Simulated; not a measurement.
C2H3NOSe (`NC(O)=C=[Se]`). Total charge 0; spin multiplicity 1. Correlated methods include outer-core shells of Se, which these sets cover unevenly. Scalar relativity is left out up to krypton.

```xyz
8

N    -1.0761    0.7772   -0.1106
C    -0.0207   -0.0631    0.2103
O     0.1967   -0.1109    1.5543
C     0.6686   -0.7655   -0.6667
Se    1.4644   -1.7540   -1.8069
H    -0.9252    1.7351    0.1819
H    -1.3497    0.7227   -1.0793
H     1.0419   -0.5414    1.7169
```

(1) Give the diagnostics of a CCSD(T)/def2-TZVPP run (frozen core, the Gaussian-basis code of the program). (Best estimate.)

Results:

(1) The calculation gave: T1 = 0.0162, largest single amplitude 0.045, largest double 0.121, (T) share of the correlation energy 4.5 %, 11 CCSD cycles. The RHF solution is unstable towards an unrestricted one. T1 lies under the customary mark of 0.02 for closed shells.
